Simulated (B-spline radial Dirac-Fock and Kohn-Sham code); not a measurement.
## What relativity does to the binding energies of Db⁷³⁺

System: the Db⁷³⁺ ion, [Ar] 3d10 4s2 4p2 (predicted ground configuration).

Both columns are ΔSCF binding energies of the configuration average from a radial atomic solver: non-relativistic Hartree-Fock with a point nucleus, and Dirac-Fock with a finite nucleus and the Coulomb interaction alone, averaged over the two j levels with weights 2j+1.

```
shell  Hartree-Fock (eV)  Dirac-Fock (eV)  shift (eV)  shift (%)
   1s           137858.5         167058.5   +29200.05     +21.18
   2s            28716.3          37118.6    +8402.25     +29.26
   2p            28035.5          31058.0    +3022.46     +10.78
   3s            10912.5          13283.4    +2370.88     +21.73
   3p            10586.8          11572.5     +985.72      +9.31
   3d            10007.5          10081.2      +73.72      +0.74
   4s             5600.4           6489.7     +889.34     +15.88
   4p             5461.8           5859.0     +397.20      +7.27
```

Relativity binds 1s, 2s, 2p, 3s, 3p, 3d, 4s, 4p more strongly, among those listed most of all 2s in relative terms.

Values without a named source are computed, but for edge energies of neutral atoms, which are taken from tables.
